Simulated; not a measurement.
Species: the bohrium ion Bh4+. Configuration: [Rn] 5f14 6d3 (the NIST ground configuration). All-electron calculation, scalar-relativistic Kohn-Sham, exchange-only B88, spin-polarised, spherical densities, point nucleus; open shells are filled with parallel spins first (spin-orbit coupling, left out, can overturn this in heavy ions). Program: a radial shooting solver on a logarithmic mesh with Libxc functionals.

Radial electron density D(r) = 4 pi r^2 rho(r):

r (bohr)   D(r) (e/bohr)  spin D(r)
0.0008582          45.45  -0.000208
0.001154           61.51  -0.000276
0.001564           81.94  -0.000357
0.002103           105.0  -0.000442
0.002849           129.7  -0.000524
0.003831           150.8  -0.000590
0.005192           163.6  -0.000656
0.006981           163.0  -0.000786
0.009461           150.5   -0.00114
0.01272            139.7   -0.00175
0.01724            150.4   -0.00180
0.02318            187.4    0.00224
0.03116            219.4     0.0183
0.04223            205.6     0.0556
0.05678            175.3      0.100
0.07695            197.4     0.0996
0.1035             216.0     0.0179
0.1402             161.3    -0.0130
0.1885             152.9      0.131
0.2555             159.9      0.121
0.3435             90.23    0.00183
0.4655             64.39      0.334
0.6259             60.60      0.183
0.8482             36.42    -0.0638
1.14               20.06       1.17
1.533              9.320       2.25
2.078              2.875       1.59
2.794             0.5997      0.502
3.786            0.06099     0.0590
5.09            0.002205    0.00220

D(r) has 5 maxima, at r = 0.00595, 0.0335, 0.0963, 0.228, 0.529 bohr, and minima at 0.0133, 0.0596, 0.166, 0.447 bohr, inside which lie 1.80, 10.62, 30.29, 63.03 electrons.

Timing: the calculation behind this took 0.41 s (wall time) on one thread (processor not recorded).
